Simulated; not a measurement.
Program: an electronic-structure code. Geometries: PBE0-D4/def2-TZVP. ΔE: electronic, gas phase. CCSD(T)/CBS is the MP2 limit (def2-TZVPP, def2-QZVPP) plus CCSD(T) − MP2 in def2-TZVPP, frozen cores. Functionals use def2-TZVPP. B3LYP here is the variant with VWN-RPA as its local correlation; programs differ in this. For Br outer-core shells are correlated without core-valence functions, which leaves a few kJ/mol of doubt a bond. Scalar relativity is left out up to krypton. Each species was taken in one conformer, which may not be the lowest.

Consider the redistribution: `CC[Si](N)(N)Cl` + `BC(=C)Br` → `N[Si](N)(Cl)Br` + `BC(=C)CC`.

```
             level  ΔE (kJ/mol)  difference from CCSD(T)/CBS
            PBE-D4       -109.6                          7.7
         r2SCAN-D4       -114.6                          2.7
           PBE0-D4       -116.4                          0.9
           ωB97M-V       -115.6                          1.7
            B2PLYP       -114.1                          3.2
               PBE       -109.8                          7.5
            r2SCAN       -114.9                          2.4
             B3LYP       -112.2                          5.1
SCS-MP2/def2-TZVPP       -114.7                          2.6
   CCSD/def2-TZVPP       -114.2                          3.1
     HF/def2-QZVPP       -126.9                         -9.6
    MP2/def2-QZVPP       -119.8                         -2.5
SCS-MP2/def2-QZVPP       -117.6                         -0.3
      HF/CBS(def2)       -127.0                         -9.7
     MP2/CBS(def2)       -121.9                         -4.6
    CCSD/CBS(def2)       -119.4                         -2.1
       CCSD(T)/CBS       -117.3                            0
```

Largest T1 diagnostic among the species: 0.010.

In def2-TZVPP, CCSD(T) changes the Hartree–Fock value by +14.5 kJ/mol (the triples alone add +2.2 kJ/mol) and MP2 changes it by +9.9 kJ/mol. From PBE to PBE0 (25 % exact exchange), in def2-TZVPP and without D4, ΔE moves by −6.9 kJ/mol.

CCSD(T)/CBS has its own doubt, a few kJ/mol and more with outer-core shells, so smaller differences from it don't rank the levels.

Wall-clock times of runs on species here (8 to 15 atoms): PBE-D4/def2-TZVPP single point (4 runs), 2.8 to 5.5 s each on 2 to 4 threads, plus one NVIDIA H100 GPU for one of the runs; B97M-V/def2-TZVPP single point (2 runs), 10 to 14 s each on 2 to 4 threads; MP2/def2-QZVPP single point (4 runs), 9 to 39 s each on 2 to 4 threads, plus one NVIDIA H100 GPU for one of the runs; CCSD(T)/def2-TZVPP single point (4 runs), 10 s to 4 min each on 2 to 4 threads, plus one NVIDIA H100 GPU for one of the runs. They ran on AMD EPYC 7R13 or Arm Neoverse V1. The hosts and some GPUs were shared, so the times are rough. The program was a development build.
